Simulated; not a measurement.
Results of a calculation; reference values are marked as such.
Neutral tennessine, 117 electrons, occupied as [Rn] 5f14 6d10 7s2 7p4.75 6f0.25 (fractional occupations, a model configuration).

Code: a radial shooting solver on a logarithmic mesh with Libxc functionals. Model: scalar-relativistic Kohn-Sham, LDA (Slater exchange, Perdew-Wang correlation), spin-unpolarised, spherical densities, finite nucleus; Fermi nuclear charge, rms radius 6.13 fm (estimated from 0.836 A^(1/3) + 0.57 fm).

Energy parts (eV):
total: -1438484.22
kinetic: 1986952.81
electron-nucleus: -3908118.63
Hartree: 502234.43
exchange-correlation: -19552.83

Orbitals (lengths in bohr, moments of r in powers of bohr; r(max) is where P^2 peaks):
[
 {"orbital": "1s", "occ.": "2", "eigenvalue (eV)": "-217118.9", "<r^4>": "4.642e-08", "<r^2>": "0.0001194", "r(max)": "0.004623"},
 {"orbital": "2s", "occ.": "2", "eigenvalue (eV)": "-45241.58", "<r^4>": "5.459e-06", "<r^2>": "0.001725", "r(max)": "0.03129"},
 {"orbital": "2p", "occ.": "6", "eigenvalue (eV)": "-32817.87", "<r^4>": "7.370e-06", "<r^2>": "0.001901", "r(max)": "0.02997"},
 {"orbital": "3s", "occ.": "2", "eigenvalue (eV)": "-12270.37", "<r^4>": "0.0001971", "<r^2>": "0.01136", "r(max)": "0.09156"},
 {"orbital": "3p", "occ.": "6", "eigenvalue (eV)": "-8977.781", "<r^4>": "0.0003178", "<r^2>": "0.01423", "r(max)": "0.1018"},
 {"orbital": "3d", "occ.": "10", "eigenvalue (eV)": "-7163.931", "<r^4>": "0.0002613", "<r^2>": "0.01228", "r(max)": "0.08482"},
 {"orbital": "4s", "occ.": "2", "eigenvalue (eV)": "-3596.779", "<r^4>": "0.003655", "<r^2>": "0.05064", "r(max)": "0.2034"},
 {"orbital": "4p", "occ.": "6", "eigenvalue (eV)": "-2533.639", "<r^4>": "0.006347", "<r^2>": "0.06636", "r(max)": "0.2320"},
 {"orbital": "4d", "occ.": "10", "eigenvalue (eV)": "-1845.598", "<r^4>": "0.007755", "<r^2>": "0.07179", "r(max)": "0.2352"},
 {"orbital": "4f", "occ.": "14", "eigenvalue (eV)": "-1230.948", "<r^4>": "0.006841", "<r^2>": "0.06411", "r(max)": "0.1972"},
 {"orbital": "5s", "occ.": "2", "eigenvalue (eV)": "-986.8886", "<r^4>": "0.05079", "<r^2>": "0.1917", "r(max)": "0.4029"},
 {"orbital": "5p", "occ.": "6", "eigenvalue (eV)": "-627.5994", "<r^4>": "0.09763", "<r^2>": "0.2642", "r(max)": "0.4683"},
 {"orbital": "5d", "occ.": "10", "eigenvalue (eV)": "-372.1944", "<r^4>": "0.1623", "<r^2>": "0.3348", "r(max)": "0.5137"},
 {"orbital": "5f", "occ.": "14", "eigenvalue (eV)": "-142.0542", "<r^4>": "0.3249", "<r^2>": "0.4509", "r(max)": "0.5557"},
 {"orbital": "6s", "occ.": "2", "eigenvalue (eV)": "-208.3518", "<r^4>": "0.7772", "<r^2>": "0.7499", "r(max)": "0.7828"},
 {"orbital": "6p", "occ.": "6", "eigenvalue (eV)": "-105.1490", "<r^4>": "1.938", "<r^2>": "1.169", "r(max)": "0.9533"},
 {"orbital": "6d", "occ.": "10", "eigenvalue (eV)": "-33.1414", "<r^4>": "6.611", "<r^2>": "2.063", "r(max)": "1.180"},
 {"orbital": "6f", "occ.": "0.25", "eigenvalue (eV)": "-0.1829", "<r^4>": "3267000", "<r^2>": "1647", "r(max)": "38.36"},
 {"orbital": "7s", "occ.": "2", "eigenvalue (eV)": "-26.5666", "<r^4>": "22.13", "<r^2>": "3.888", "r(max)": "1.672"},
 {"orbital": "7p", "occ.": "4.75", "eigenvalue (eV)": "-7.9205", "<r^4>": "126.8", "<r^2>": "8.912", "r(max)": "2.353"},
 {"orbital": "7d", "occ.": "0", "eigenvalue (eV)": "-0.2535", "<r^4>": "2262000", "<r^2>": "1342", "r(max)": "35.05"},
 {"orbital": "7f", "occ.": "0", "eigenvalue (eV)": "-0.0261", "<r^4>": "1.499e+07", "<r^2>": "3270", "r(max)": "57.65"}
]

The highest occupied level is 6f at -0.183 eV. The configuration is held as typed, so some empty levels lie below it. Summed over all electrons, <r^2> = 505.0 bohr^2, which gives a Langevin (diamagnetic) susceptibility term of -400 x 10^-6 cm^3/mol. The density falls to 0.001 e/bohr^3 at r = 4.76 bohr.

The calculation behind this needed 0.37 s on one thread (processor not recorded).
